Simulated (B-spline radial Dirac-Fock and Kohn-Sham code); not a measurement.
**Levels of muonic ²⁵⁷Fm**

Nucleus: ²⁵⁷Fm, uniformly charged sphere, rms radius 5.8852 fm (empirical formula).

Method: the Dirac equation of a negative muon with reduced mass in the field of a spherical finite nucleus, with the Uehling potential to all orders; nuclear polarisation, deformation, hyperfine structure, self-energy, higher-order vacuum polarisation, relativistic recoil and electron screening are left out. Computed with an atomic code on a B-spline grid. For strongly deformed nuclei the low levels mix with nuclear rotations, which this model lacks.

| level | binding (keV) | point nucleus, no QED (keV) | vacuum polarisation (keV) | ⟨r⟩ (fm) |
| --- | --- | --- | --- | --- |
| 1s1/2 | 13590 | 33400 | 82.245 | 7.7 |
| 2s1/2 | 4965 | 8710 | 26.999 | 21.4 |
| 2p1/2 | 6941 | 8710 | 47.113 | 13.2 |
| 2p3/2 | 6668 | 7281 | 43.822 | 13.8 |
| 3s1/2 | 2500 | 3700 | 11.144 | 42.8 |
| 3p1/2 | 3119 | 3700 | 16.352 | 32.0 |
| 3p3/2 | 3052 | 3274 | 15.700 | 32.8 |
| 3d3/2 | 3271 | 3274 | 18.002 | 25.2 |
| 3d5/2 | 3181 | 3172 | 16.556 | 26.2 |
| 4d3/2 | 1832 | 1836 | 7.904 | 51.0 |
| 4d5/2 | 1795 | 1793 | 7.385 | 52.3 |
| 4f5/2 | 1799 | 1793 | 6.647 | 44.4 |
| 4f7/2 | 1779 | 1772 | 6.378 | 45.3 |

Problem. By how much does the finite nuclear size lower the 1s binding energy?

Solution. By 19900 keV, 59.57 % of the point-nucleus value (point value plus vacuum polarisation less the binding energy). The 1s orbit has ⟨r⟩ = 7.7 fm.
